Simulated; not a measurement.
Species: neutral moscovium. Configuration: [Rn] 5f14 6d10 7s2 7p3 (a chosen configuration; the ground configuration is not known).

All-electron calculation, scalar-relativistic Kohn-Sham, SCAN, spin-polarised, spherical densities, finite nucleus; open shells are filled with parallel spins first (spin-orbit coupling, left out, can overturn this in heavy ions); meta-GGA in the generalised Kohn-Sham scheme; Fermi nuclear charge, rms radius 6.1 fm (estimated from 0.836 A^(1/3) + 0.57 fm). Program: a radial shooting solver on a logarithmic mesh with Libxc functionals.

Energy parts (Ry):
| part | energy |
|---|---|
| total | -100868.4454 |
| kinetic | 136899.0280 |
| electron-nucleus | -271841.3684 |
| Hartree | 35512.3657 |
| exchange-correlation | -1438.4707 |

Orbitals (lengths in bohr, moments of r in powers of bohr; <r^-3> diverges for s and p1/2):
[
 {"orbital": "1s up", "occ.": "1", "eigenvalue (Ry)": "-15217.72", "<r^-3>": "-"},
 {"orbital": "1s down", "occ.": "1", "eigenvalue (Ry)": "-15217.72", "<r^-3>": "-"},
 {"orbital": "2s up", "occ.": "1", "eigenvalue (Ry)": "-3144.596", "<r^-3>": "-"},
 {"orbital": "2s down", "occ.": "1", "eigenvalue (Ry)": "-3144.595", "<r^-3>": "-"},
 {"orbital": "2p up", "occ.": "3", "eigenvalue (Ry)": "-2313.517", "<r^-3>": "132500"},
 {"orbital": "2p down", "occ.": "3", "eigenvalue (Ry)": "-2313.516", "<r^-3>": "132500"},
 {"orbital": "3s up", "occ.": "1", "eigenvalue (Ry)": "-850.2249", "<r^-3>": "-"},
 {"orbital": "3s down", "occ.": "1", "eigenvalue (Ry)": "-850.2230", "<r^-3>": "-"},
 {"orbital": "3p up", "occ.": "3", "eigenvalue (Ry)": "-629.0030", "<r^-3>": "35340"},
 {"orbital": "3p down", "occ.": "3", "eigenvalue (Ry)": "-629.0013", "<r^-3>": "35340"},
 {"orbital": "3d up", "occ.": "5", "eigenvalue (Ry)": "-502.0088", "<r^-3>": "2962"},
 {"orbital": "3d down", "occ.": "5", "eigenvalue (Ry)": "-502.0073", "<r^-3>": "2962"},
 {"orbital": "4s up", "occ.": "1", "eigenvalue (Ry)": "-247.2895", "<r^-3>": "-"},
 {"orbital": "4s down", "occ.": "1", "eigenvalue (Ry)": "-247.2879", "<r^-3>": "-"},
 {"orbital": "4p up", "occ.": "3", "eigenvalue (Ry)": "-175.7540", "<r^-3>": "10390"},
 {"orbital": "4p down", "occ.": "3", "eigenvalue (Ry)": "-175.7529", "<r^-3>": "10390"},
 {"orbital": "4d up", "occ.": "5", "eigenvalue (Ry)": "-127.2979", "<r^-3>": "825.2"},
 {"orbital": "4d down", "occ.": "5", "eigenvalue (Ry)": "-127.2964", "<r^-3>": "825.2"},
 {"orbital": "4f up", "occ.": "7", "eigenvalue (Ry)": "-83.44109", "<r^-3>": "193.3"},
 {"orbital": "4f down", "occ.": "7", "eigenvalue (Ry)": "-83.43928", "<r^-3>": "193.3"},
 {"orbital": "5s up", "occ.": "1", "eigenvalue (Ry)": "-66.21684", "<r^-3>": "-"},
 {"orbital": "5s down", "occ.": "1", "eigenvalue (Ry)": "-66.21760", "<r^-3>": "-"},
 {"orbital": "5p up", "occ.": "3", "eigenvalue (Ry)": "-42.35634", "<r^-3>": "3011"},
 {"orbital": "5p down", "occ.": "3", "eigenvalue (Ry)": "-42.36187", "<r^-3>": "3010"},
 {"orbital": "5d up", "occ.": "5", "eigenvalue (Ry)": "-24.46818", "<r^-3>": "215.0"},
 {"orbital": "5d down", "occ.": "5", "eigenvalue (Ry)": "-24.47305", "<r^-3>": "215.0"},
 {"orbital": "5f up", "occ.": "7", "eigenvalue (Ry)": "-8.24917", "<r^-3>": "38.31"},
 {"orbital": "5f down", "occ.": "7", "eigenvalue (Ry)": "-8.24671", "<r^-3>": "38.32"},
 {"orbital": "6s up", "occ.": "1", "eigenvalue (Ry)": "-12.87711", "<r^-3>": "-"},
 {"orbital": "6s down", "occ.": "1", "eigenvalue (Ry)": "-12.89900", "<r^-3>": "-"},
 {"orbital": "6p up", "occ.": "3", "eigenvalue (Ry)": "-6.29383", "<r^-3>": "631.6"},
 {"orbital": "6p down", "occ.": "3", "eigenvalue (Ry)": "-6.33869", "<r^-3>": "627.0"},
 {"orbital": "6d up", "occ.": "5", "eigenvalue (Ry)": "-1.59687", "<r^-3>": "28.85"},
 {"orbital": "6d down", "occ.": "5", "eigenvalue (Ry)": "-1.60449", "<r^-3>": "29.70"},
 {"orbital": "7s up", "occ.": "1", "eigenvalue (Ry)": "-1.38532", "<r^-3>": "-"},
 {"orbital": "7s down", "occ.": "1", "eigenvalue (Ry)": "-1.29958", "<r^-3>": "-"},
 {"orbital": "7p up", "occ.": "3", "eigenvalue (Ry)": "-0.38412", "<r^-3>": "51.97"}
]

The highest occupied level is 7p up at -5.226 eV. The electron density at the nucleus is 5.382e+07 e/bohr^3 (large components only). The density falls to 0.001 e/bohr^3 at r = 4.86 bohr. Summed over all electrons, <r^2> = 93.67 bohr^2, which gives a Langevin (diamagnetic) susceptibility term of -74.2 x 10^-6 cm^3/mol. The spin density at the nucleus is -323.0 e/bohr^3 (1s -4.3, 2s 1.7, 3s 3.6, 4s 4.9, 5s 19.1, 6s 68.7, 7s -416.7).

Time and hardware: the calculation behind this took 0.81 s of wall time on one thread (processor not recorded).
